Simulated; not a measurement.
Isoelectronic series with 17 electrons, each ion in its NIST ground configuration. Calculated with a radial shooting solver on a logarithmic mesh with Libxc functionals: scalar-relativistic Kohn-Sham, PBE, spin-unpolarised, spherical densities, finite nucleus; Fermi nuclear charge, rms radius of each element as measured or else 0.836 A^(1/3) + 0.57 fm. Total energies (hartree) and mean radii <r> (bohr):

ion,configuration,E (hartree),3p,3s,2p
Cl,[Ne] 3s2 3p5,-461.43280,1.844,1.536,0.4069
Mn8+,[Ne] 3s2 3p5,-1136.66856,0.7931,0.7801,0.2464
As16+,[Ne] 3s2 3p5,-2129.82879,0.5186,0.5254,0.1759
Nb24+,[Ne] 3s2 3p5,-3450.07505,0.3857,0.3951,0.1363
In32+,[Ne] 3s2 3p5,-5110.58106,0.3065,0.3151,0.1108
La40+,[Ne] 3s2 3p5,-7128.9096,0.2537,0.2607,0.09306
Tb48+,[Ne] 3s2 3p5,-9527.9999,0.2158,0.2209,0.07991
Ta56+,[Ne] 3s2 3p5,-12337.6345,0.1872,0.1904,0.06975
Tl64+,[Ne] 3s2 3p5,-15597.0807,0.1648,0.1661,0.06165
Ac72+,[Ne] 3s2 3p5,-19358.1570,0.1467,0.1460,0.05501
Bk80+,[Ne] 3s2 3p5,-23691.8269,0.1317,0.1290,0.04946
Db88+,[Ne] 3s2 3p5,-28696.9702,0.1191,0.1143,0.04474

Cost: 12 timed runs behind this took 0.07 to 0.09 s of wall time each (median 0.09 s), on one thread (processor not recorded).
